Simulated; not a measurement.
Results of a calculation; reference values are marked as such.
These are the eigenvalues of the occupied orbitals of an atom or ion with whole-number occupations (eV). Code: a radial shooting solver on a logarithmic mesh with Libxc functionals. Model: scalar-relativistic Kohn-Sham, PBEsol, spin-polarised, spherical densities, finite nucleus; Fermi nuclear charge, rms radius of each element as measured or else 0.836 A^(1/3) + 0.57 fm.

1s up: -98563.53
1s down: -98563.46
2s up: -17986.60
2s down: -17986.58
2p up: -15267.71
2p down: -15267.66
3s up: -4444.473
3s down: -4444.435
3p up: -3675.261
3p down: -3675.219
3d up: -2936.026
3d down: -2935.987
4s up: -1092.561
4s down: -1092.500
4p up: -840.5554
4p down: -840.4899
4d up: -563.1298
4d down: -563.0569
4f up: -260.6836
4f down: -260.6039
5s up: -245.1093
5s down: -244.9410
5p up: -171.3342
5p down: -171.1553
5d up: -89.5719
5d down: -89.1852
6s up: -62.7556
6s down: -61.0012
6p up: -45.6652

Which element is it, and in what charge state? The configuration may be excited. Open shells, if any, are filled with parallel spins first.

Answer. Z = 86, radon, charge +4: Rn4+ in [Hg] 6p2. The list shows which subshells hold electrons but not how many an open one holds; the 1s level, -3622.1 hartree, gives Z - s = 85.1 by -(Z - s)^2/2, which with screening and relativity narrows Z to a few neighbours, and the depths of the outer levels then fix element, charge and occupations together.

Time and hardware: the calculation behind this took 0.42 s of wall time on one thread (processor not recorded).
